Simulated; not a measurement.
The numbers below are computed, except where a source is named.
Problem. The curium ion Cm5+ is in [Rn] 5f5. Level of theory: scalar-relativistic Kohn-Sham, BLYP, spin-polarised, spherical densities, finite nucleus; Fermi nuclear charge, rms radius of each element as measured or else 0.836 A^(1/3) + 0.57 fm (a radial shooting solver on a logarithmic mesh with Libxc functionals). Open shells are filled with parallel spins first. One electron is removed from 6s, 5d, 6p, 5f in turn, with full relaxation. Which removal costs least, and what does each cost?

Solution. 5f 72.777 eV; 6p 82.912 eV; 6s 116.23 eV; 5d 187.92 eV. The 5f electron leaves first.

Timing: 5 timed runs behind this took 0.24 to 0.26 s of wall time each (median 0.24 s), on one thread (processor not recorded).
